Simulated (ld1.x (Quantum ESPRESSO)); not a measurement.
## Np (Z = 93) TM: all-electron and pseudo phase curves

```json
{
  "Element": "neptunium",
  "Generator": "ld1.x (Quantum ESPRESSO) 7.5",
  "Type": "norm-conserving Troullier–Martins (Kleinman–Bylander form)",
  "Functional": "BLYP",
  "Relativity": "scalar-relativistic",
  "Frozen core": "[Xe] 4f14 5d10",
  "Valence charge": "15",
  "Reference configuration": "5f4 6s2 6p6 6d1 7s1 7p0 (charge +1)",
  "Partial waves": "6p (bound): rc 2.05 bohr; 6d (bound): rc 2.50 bohr; 5f (bound): rc 1.10 bohr; 6s (bound): rc 2.05 bohr",
  "Local potential": "the s channel",
  "Core correction": "Bessel-smoothed model core inside 0.90 bohr"
}
```

Occupied shells without a wave of their own: 7s. They enter only through the test configuration that unscreens the potential, and ld1.x also counts them in the model core charge.

The phase is arctan(r·u′/u) with u = r·R(r), unwrapped; energies in Ry, scanned from -6 to 5 Ry. A pole is an energy at which the radial function vanishes at the test radius. The pseudo phase is shifted by a multiple of π to meet the all-electron one at the reference energy, and phase errors are pseudo minus all-electron; the curves can meet again beyond the range given. Levels narrower than the energy grid can be missing from the lists of poles.

Problem. For each channel, where are the poles, and over which energies does the pseudopotential scatter like the atom?

Solution.

| channel | radius (bohr) | reference energy (Ry) | poles, all-electron | poles, pseudo | unbroken range about the reference energy with phases within 0.05 rad | phase error 1 Ry above the reference energy (rad) |
| --- | --- | --- | --- | --- | --- | --- |
| s | 2.71 | -4.11 | -3.98, 3.44 | -3.98, 1.85 | below -1.4 | -0.004 |
| p | 2.71 | -2.20 | -1.74 | -1.74, 4.46 | below 0.4 | -0.004 |
| d | 2.71 | -0.57 | 0.99 | 0.94 | below 2.6 | -0.004 |
| f | 2.71 | -0.75 | -0.58, 4.63 | -0.58, 4.56 | below 1.2 | -0.007 |

The potential misses its own reference levels by up to 0.8 eV. ld1.x takes every shell without a wave as core, so the model core holds the 7s electrons as well and exchange and correlation see them twice. This cancels in the reference configuration, but the file is broken for other ones, and its errors say nothing about a proper core correction.

Phases in the s channel:

| E (Ry) | all-electron | pseudo |
| --- | --- | --- |
| -6.00 | 1.379 | 1.378 |
| -5.74 | 1.369 | 1.369 |
| -5.48 | 1.357 | 1.356 |
| -5.22 | 1.341 | 1.340 |
| -4.96 | 1.316 | 1.314 |
| -4.70 | 1.269 | 1.267 |
| -4.44 | 1.123 | 1.119 |
| -4.18 | -0.976 | -0.977 |
| -3.92 | -1.610 | -1.611 |
| -3.66 | -1.696 | -1.698 |
| -3.40 | -1.736 | -1.739 |
| -3.14 | -1.764 | -1.768 |
| -2.88 | -1.788 | -1.793 |
| -2.62 | -1.811 | -1.819 |
| -2.36 | -1.836 | -1.847 |
| -2.10 | -1.865 | -1.880 |
| -1.84 | -1.899 | -1.922 |
| -1.58 | -1.941 | -1.978 |
| -1.32 | -1.997 | -2.058 |
| -1.06 | -2.075 | -2.182 |
| -0.80 | -2.190 | -2.398 |
| -0.54 | -2.372 | -2.805 |
| -0.28 | -2.679 | -3.438 |
| -0.02 | -3.158 | -3.968 |
| 0.24 | -3.671 | -4.258 |
| 0.50 | -4.028 | -4.418 |
| 0.76 | -4.240 | -4.516 |
| 1.02 | -4.370 | -4.583 |
| 1.28 | -4.457 | -4.633 |
| 1.54 | -4.518 | -4.673 |
| 1.80 | -4.563 | -4.706 |
| 2.06 | -4.599 | -4.736 |
| 2.32 | -4.628 | -4.764 |
| 2.58 | -4.652 | -4.793 |
| 2.84 | -4.673 | -4.823 |
| 3.10 | -4.691 | -4.857 |
| 3.36 | -4.707 | -4.898 |
| 3.62 | -4.723 | -4.952 |
| 3.88 | -4.737 | -5.030 |
| 4.14 | -4.751 | -5.157 |
| 4.40 | -4.765 | -5.404 |
| 4.66 | -4.779 | -5.958 |
| 4.92 | -4.793 | -6.780 |

Run time: the run behind this took 2.6 s on one thread (processor not recorded).
